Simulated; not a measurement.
Mulliken charges of `[ZnH][C]1=C[SiH2]1` from r2SCAN/def2-TZVPP (PBE0-D4/def2-TZVP geometry).

```tsv
atom	x (Å)	y (Å)	z (Å)	charge (e)
Zn1	-0.454	2.012	-0.916	0.221
C2	0.050	0.375	-0.067	-0.141
C3	0.901	-0.154	0.819	-0.173
Si4	-0.177	-1.438	0.176	0.284
H5	-0.910	3.292	-1.635	-0.111
H6	1.703	0.234	1.437	0.087
H7	-1.313	-1.968	0.968	-0.083
H8	0.292	-2.411	-0.839	-0.083
```

**Question.** By hand: the dipole of these point charges (1 e Å = 4.8032 D).

**Answer.** Σ q r = (0.020, 0.028, 0.011) e Å, of length 0.036 e Å = 0.17 D.

**Question.** How does the dipole of the full density compare? (Estimate.)

**Answer.** Computed: (0.053, 0.093, 0.024) e Å, 0.53 D; the point charges give 0.32 times that, at 8° from its direction.

Point charges leave out the atoms' own dipoles, such as those of lone pairs, and Mulliken's split depends on the basis, so the two needn't agree.

Wall-clock times of runs on this molecule (8 atoms): PBE0-D4/def2-TZVPP single point, 2.9 s; PBE0-D4/def2-TZVP relaxation, 26 s. They ran on 4 threads of Arm Neoverse V1. The hosts were shared, and the program was a development build.
